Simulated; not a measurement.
Coupled-cluster diagnostics for cis-Sn(NCMe)2Cl4 (C₄H₆Cl₄N₂Sn).

Geometry of the singlet (PBE-D4/def2-SVP):

```xyz
17

Sn   -0.588    1.096    0.056
N     1.020   -0.196    1.428
C     1.547    0.004    2.452
C     2.158    0.328    3.724
H     1.779    1.324    4.032
H     3.261    0.372    3.631
H     1.883   -0.420    4.494
Cl   -2.123    2.033   -1.524
N    -0.482   -0.803   -1.501
C    -0.917   -1.172   -2.519
C    -1.492   -1.573   -3.787
H    -2.174   -0.766   -4.127
H    -2.070   -2.511   -3.675
H    -0.699   -1.719   -4.547
Cl   -0.441    2.748    1.790
Cl    1.442    1.644   -1.081
Cl   -2.104   -0.389    1.156
```

In the def2 sets Sn takes a core potential; there is no spin–orbit coupling. Correlated methods freeze 30 core orbitals; core or outer-core shells of Sn are correlated, in sets that lack core-valence functions.

Q: Estimate the CCSD(T) correlation energy, the shares of MP2 and (T), T1 and the reference's ⟨S²⟩ for: charge 0, singlet, own geometry in def2-SVP; and the rough time on 2 threads of AMD EPYC 7R13 on a shared host and a share (18 GiB) of an NVIDIA H100 80GB HBM3.

A: 
```json
{"state": "charge 0, singlet, own geometry", "basis": "def2-SVP", "correlation (eV)": "-44.339", "MP2 share (%)": "91.8", "(T) share (%)": "3.2", "T1": "0.011", "⟨S²⟩ (pure)": "0.00 (0.00)", "wall time": "10 s"}
```
Customary marks for T1 are 0.02 (closed shells), 0.045 (open shells) and about 0.05 (3d metals). T1 stays under 0.02 throughout.
